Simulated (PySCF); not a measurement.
Isomers of C5H7FO2S, mass 150.015 u with the commonest isotopes. Method used: PBE0/def2-SVPD in PySCF (dipole) on a GFN2-xTB geometry, gas phase. One conformer each, none proved a minimum here; rigid rotors.

Question: Order these by out-of-plane moment Σ m c² = (Ia + Ib − Ic)/2, largest first.
A. `[CH3:1][C@@H:2]1[CH2:3][C:4]([F:5])=[CH:6][S:7]1(=[O:8])=[O:9]` with C1–C2–C3–C4 -145°, C2–C3–C4–F5 -163°, C4–C6–S7–O8 98°, C1–C2–S7–C6 147°
B. `[O:1]=[S:2]1(=[O:3])[CH:4]=[CH:5][CH2:6][C@@H:7]([F:8])[CH2:9]1` with O1–S2–C4–C5 135°, C4–C5–C6–C7 13°, C5–C6–C7–F8 -175°, C6–C7–C9–S2 73°
C. `[O:1]=[S:2]1(=[O:3])[CH2:4][CH:5]=[C:6]([CH2:7][F:8])[CH2:9]1` with C5–C6–C7–F8 -3°, O1–S2–C4–C5 -142°, S2–C4–C5–C6 20°, C5–C6–C9–S2 -21°, O1–S2–C9–C6 142°

Answer: C (56.09 u·Å²), B (55.09 u·Å²), A (53.94 u·Å²).

Question: Order these by rotational constant A, largest first.
A. `[O:1]=[S:2]1(=[O:3])[CH:4]=[CH:5][CH2:6][C@@H:7]([F:8])[CH2:9]1` with O1–S2–C4–C5 135°, C4–C5–C6–C7 13°, C5–C6–C7–F8 -175°, C6–C7–C9–S2 73°
B. `[O:1]=[S:2]1(=[O:3])[CH2:4][CH:5]=[C:6]([CH2:7][F:8])[CH2:9]1` with C5–C6–C7–F8 -3°, O1–S2–C4–C5 -142°, S2–C4–C5–C6 20°, C5–C6–C9–S2 -21°, O1–S2–C9–C6 142°
C. `[CH3:1][C@@H:2]1[CH2:3][C:4]([F:5])=[CH:6][S:7]1(=[O:8])=[O:9]` with C1–C2–C3–C4 -145°, C2–C3–C4–F5 -163°, C4–C6–S7–O8 98°, C1–C2–S7–C6 147°

Answer: B (3480 MHz), A (2392 MHz), C (2191 MHz).

Question: Order these by dipole moment, largest first.
A. `[O:1]=[S:2]1(=[O:3])[CH2:4][CH:5]=[C:6]([CH2:7][F:8])[CH2:9]1` with C5–C6–C7–F8 -3°, O1–S2–C4–C5 -142°, S2–C4–C5–C6 20°, C5–C6–C9–S2 -21°, O1–S2–C9–C6 142°
B. `[O:1]=[S:2]1(=[O:3])[CH:4]=[CH:5][CH2:6][C@@H:7]([F:8])[CH2:9]1` with O1–S2–C4–C5 135°, C4–C5–C6–C7 13°, C5–C6–C7–F8 -175°, C6–C7–C9–S2 73°
C. `[CH3:1][C@@H:2]1[CH2:3][C:4]([F:5])=[CH:6][S:7]1(=[O:8])=[O:9]` with C1–C2–C3–C4 -145°, C2–C3–C4–F5 -163°, C4–C6–S7–O8 98°, C1–C2–S7–C6 147°

Answer: B (4.70 D), C (4.37 D), A (3.83 D).

```csv
SMILES,point group,Ia (u·Å²),Ib (u·Å²),Ic (u·Å²),κ,μa (D),μb (D),μc (D)
O=S1(=O)CC=C(CF)C1,C1,145.21,612.21,645.23,-0.97,3.32,0.02,1.91
O=S1(=O)C=CC[C@@H](F)C1,C1,211.28,427.69,528.78,-0.69,3.14,3.33,1.04
C[C@@H]1CC(F)=CS1(=O)=O,C1,230.69,408.78,531.59,-0.54,2.71,3.30,0.91
```

Timing: 3 timed runs behind this (TDDFT PBE0/def2-SVPD; inputs of 16 atoms) took 59 s to 1.8 min of wall time each, on one thread of Arm Neoverse N1 or Arm Neoverse V1. The hosts were shared, so the times are rough.
